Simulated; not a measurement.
Candidate structures and what became of them. C2H8Cl2Si2, drawn as CC[Si]([SiH3])(Cl)Cl. Multiplicity 1 throughout.

Atoms are numbered as in this geometry, which each start damages in one way:

```xyz
14

C     -1.5590    -0.7811    -0.6195
C     -1.1230    -0.1653     0.7043
Si     0.3214     1.0111     0.4779
Si     2.1010    -0.0867    -0.3095
Cl     0.8106     1.8531     2.3308
Cl    -0.1992     2.5408    -0.8547
H     -0.7317    -1.3731    -1.0644
H     -1.8717     0.0109    -1.3324
H     -2.4212    -1.4585    -0.4450
H     -0.8215    -0.9704     1.4070
H     -1.9720     0.3958     1.1482
H      1.7860    -0.6425    -1.6336
H      3.2344     0.8428    -0.4235
H      2.4461    -1.1769     0.6145
```
Charge 0, spin multiplicity 1.

The numbers are results of PBE0/def2-TZVP, restricted, not measurements.

```json
[
 {"": "A", "start": "all coordinates scaled by 1.40", "first stationary point": "minimum", "final structure": "same bonds", "point group": "C1", "ΔE (kcal/mol)": "0.0"},
 {"": "B", "start": "bond C2-Si3 stretched by 0.5 A", "first stationary point": "minimum", "final structure": "same bonds", "point group": "C1", "ΔE (kcal/mol)": "0.0"},
 {"": "C", "start": "bond C1-H9 stretched by 1.4 A", "first stationary point": "minimum", "final structure": "same bonds", "point group": "C1", "ΔE (kcal/mol)": "0.0"},
 {"": "D", "start": "positions of C1 and Si3 exchanged", "first stationary point": "minimum", "final structure": "[SiH3]CC([SiH3])(Cl)Cl", "point group": "C1", "ΔE (kcal/mol)": "85.2"},
 {"": "E", "start": "positions of Si3 and Cl5 exchanged", "first stationary point": "minimum", "final structure": "lost C–Si; formed C–Cl (bonds: 2 Cl–Si, 1 C–C, 1 C–Cl, 5 C–H, 3 H–Si, 1 Si–Si)", "point group": "C1", "ΔE (kcal/mol)": "73.0"},
 {"": "F", "start": "all coordinates scaled by 0.85", "first stationary point": "minimum", "final structure": "same bonds", "point group": "C1", "ΔE (kcal/mol)": "0.0"},
 {"": "G", "start": "every atom displaced at random, sigma 0.10 A", "first stationary point": "minimum", "final structure": "same bonds", "point group": "C1", "ΔE (kcal/mol)": "0.0"}
]
```

ΔE is the electronic energy of the final structure above the lowest one found. Bonds are judged by distance (1.2 times the sum of covalent radii, 1.32 for bridging hydrogen, 1.5 where pieces are held stiffly; atoms across a flat four-ring of two O, N, S or halogen bridges, and doubly bridged s-block atoms, are not joined). These are local relaxations, not a global search.
